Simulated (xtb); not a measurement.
CH₃O, charge -1, singlet, from a rough starting geometry (a state made from the parent by changing its charge).

Input for xtb:
```
$ xtb mol.xyz --gfn 2 --chrg -1 --opt vtight --json

# file mol.xyz
5

C      0.02907842     0.01897817    -0.02330903
O      1.35994244    -0.18851490    -0.03629578
H     -0.37817541    -0.13696373     1.01543161
H     -0.30239335     1.07223283    -0.30002851
H     -0.58738226    -0.69293207    -0.70726623
```

Problem. Estimate the total energy at the end of the optimisation that GFN2-xTB (xtb 6.7.1) returns for this input.

Solution. -7.8717 Eh

Problem. Predict the HOMO-LUMO gap from GFN2-xTB.

Solution. 10.73 eV
